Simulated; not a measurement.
Gas-phase reaction R1 + R2 → P1, each structure at its B3LYP-D3(BJ)/def2-TZVP stationary point, reached from a drawn start; harmonic modes at that level show minima.
R1: H atom, charge 0, multiplicity 2.
R2, HF (SMILES F) (charge 0, multiplicity 1, Z-matrix in Å and degrees):
```
F
H 1 0.9245
```
P1, FH2 (SMILES F.[H]) (charge 0, multiplicity 2):
```xyz
3

F     -1.27509     0.00000     0.00000
H     -0.34758     0.00000     0.00000
H      1.62277     0.00000     0.00000
```

P less R. No zero-point or thermal terms; singlets are restricted closed shells; open shells are unrestricted. One arrangement of each flexible species, with no search for the lowest. No counterpoise correction.

Frozen-core correlation throughout.

The values were computed with an electronic-structure code (Gaussian orbitals). Each number belongs to the level named beside it.

Question: Estimate the reaction energy that CCSD(T)/aug-cc-pVTZ returns for this input.

Answer: -12 meV

Question: What reaction energy does HF/aug-cc-pVDZ give?

Answer: 27 meV

Question: Estimate the reaction energy that wB97M-V/def2-TZVPPD returns for this input.

Answer: 22 meV

The program is an electronic-structure code.
